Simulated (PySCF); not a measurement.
**Rf⁹²⁺ (rutherfordium, charge +92): Hartree-Fock from Schrödinger to Dirac-Coulomb-Breit**

Occupied: 1s1/2, 2s1/2, 2p1/2, 2p3/2, 3s1/2. Hartree-Fock calculated with PySCF 2.14 in an uncontracted even-tempered set (18 s from 19 bohr⁻², ratio 2.3; 17 p from 23 bohr⁻², ratio 2.3), Gaussian nucleus throughout. NR is non-relativistic, sf-X2C the spin-free one-electron X2C Hamiltonian, X2C adds the bare one-electron spin-orbit term, X2C-SNSO screens it by Boettger's factors, DC is four-component Dirac-Coulomb, and the Gaunt and Breit terms are added at first order (total energies over the DC spinors, levels after relaxing the spinors in that mean field). QED terms are absent. Levels marked empty are virtual spinors of this ion; the basis has s and p functions only, so 3d, which can lie below the n = 4 levels, is absent.

| level (eV) | NR | sf-X2C | X2C | X2C-SNSO |
| --- | --- | --- | --- | --- |
| 1s1/2 | -139928.0 | -168104.8 | -167965.2 | -167971.7 |
| 2s1/2 | -32398.5 | -40847.1 | -40811.4 | -40813.0 |
| 2p1/2 | -31827.6 | -34333.2 | -40097.4 | -39934.2 |
| 2p3/2 | -31827.6 | -34333.2 | -32549.0 | -32579.9 |
| 3s1/2 | -13796.8 | -16486.0 | -16479.4 | -16479.7 |
| 3p1/2 (empty) | -13457.0 | -14486.9 | -16050.8 | -16007.9 |
| 3p3/2 (empty) | -13457.0 | -14486.9 | -13982.4 | -13991.2 |
| 4s1/2 (empty) | -7530.8 | -8663.3 | -8660.7 | -8660.8 |

Problem. Where do the four-component calculations put these levels?

Solution. 1s1/2: DC -168297.0, DC+Gaunt -167524.1, DC+Breit -167571.9; 2s1/2: DC -40873.4, DC+Gaunt -40775.1, DC+Breit -40783.9; 2p1/2: DC -40001.6, DC+Gaunt -39835.5, DC+Breit -39848.3; 2p3/2: DC -32612.1, DC+Gaunt -32520.5, DC+Breit -32534.1; 3s1/2: DC -16494.6, DC+Gaunt -16467.7, DC+Breit -16471.1; 3p1/2 (empty): DC -16026.0, DC+Gaunt -15983.6, DC+Breit -15988.3; 3p3/2 (empty): DC -13998.6, DC+Gaunt -13974.5, DC+Breit -13979.4; 4s1/2 (empty): DC -8666.5, DC+Gaunt -8656.3, DC+Breit -8657.8 (eV).

```json
{"Hamiltonian": "NR", "E (hartree)": "-21753.7545", "E − E(DC) (hartree)": "3872.5042", "CPU seconds": "0.36"}
{"Hamiltonian": "sf-X2C", "E (hartree)": "-25443.3136", "E − E(DC) (hartree)": "182.9450", "CPU seconds": "0.27"}
{"Hamiltonian": "X2C", "E (hartree)": "-25609.5398", "E − E(DC) (hartree)": "16.7188", "CPU seconds": "0.27"}
{"Hamiltonian": "X2C-SNSO", "E (hartree)": "-25601.8791", "E − E(DC) (hartree)": "24.3795", "CPU seconds": "0.27"}
{"Hamiltonian": "DC", "E (hartree)": "-25626.2586", "E − E(DC) (hartree)": "0.0000", "CPU seconds": "14"}
{"Hamiltonian": "DC+Gaunt", "E (hartree)": "-25578.4542", "E − E(DC) (hartree)": "47.8045", "CPU seconds": "26"}
{"Hamiltonian": "DC+Breit", "E (hartree)": "-25582.3744", "E − E(DC) (hartree)": "43.8842", "CPU seconds": "73"}
```

Weight of the small component: 1s1/2 0.171, 2s1/2 0.0422, 2p1/2 0.0423, 2p3/2 0.0340, 3s1/2 0.0166, 3p1/2 0.0164, 3p3/2 0.0142, 4s1/2 0.00862.

Koopmans' value for the highest occupied level at DC+Breit: 16471.1 eV, against an ionisation energy of 16400 ± 400 eV (theoretical estimate listed by NIST; NIST Atomic Spectra Database, ionization energies); the former lacks relaxation, correlation, QED and recoil.

The whole ladder took 120 s of wall time on 1 thread of Intel(R) Xeon(R) 6975P-C (shared host), launched as `OMP_NUM_THREADS=1 python relrun2.py TASK.json OUT` (a driver that calls PySCF for each Hamiltonian).

Dirac-Coulomb iterations, started from the X2C spinors:

```
with_ssss True, with_gaunt False, with_breit False
light speed = 137.03599967994
init E= -25245.6712997925
cycle= 1 E= -25626.244492925  delta_E= -381  |g|= 10.8  |ddm|= 0.349
cycle= 2 E= -25626.258614181  delta_E= -0.0141  |g|= 0.133  |ddm|= 0.0169
cycle= 3 E= -25626.2586222991  delta_E= -8.12e-06  |g|= 0.00266  |ddm|= 0.000598
cycle= 4 E= -25626.2586223029  delta_E= -3.8e-09  |g|= 1.86e-05  |ddm|= 1.07e-05
```
